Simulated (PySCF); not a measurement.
# How the electrostatic solvation energy scales with the dielectric constant

System: C$_{2}$H$_{3}$AlF$_{3}$N (SMILES CC#N.[F][Al]([F])[F]), singlet, at a GFN2-xTB geometry (such geometries of metal compounds can be far from the true shape). Level: PySCF with PBE/6-31G. Sums are taken with unrounded values, so a last digit can differ.

IEF-PCM at a fixed geometry gives E(solvent) - E(gas) = -18.85 kcal/mol in dimethylsulfoxide (ε = 46.826). Other solvents: acetonitrile (ε = 35.688), methanol (ε = 32.613), toluene (ε = 2.3741).

### Question
Estimate the other solvents by scaling with f(ε) = (ε - 1)/(2ε + 1) (Onsager, for a dipole).

### Answer
f = 0.4842 for dimethylsulfoxide; each estimate is -18.85 × f(ε)/0.4842.
| solvent | f(ε) | estimate (kcal/mol) | IEF-PCM run (kcal/mol) |
|---|---|---|---|
| acetonitrile | 0.4793 | -18.66 | -18.68 |
| methanol | 0.4774 | -18.58 | -18.61 |
| toluene | 0.2390 | -9.31 | -9.90 |
The scaling leaves out higher multipoles, the cavity's shape and the solute's polarisation. Cavity and dispersion terms are in neither column.
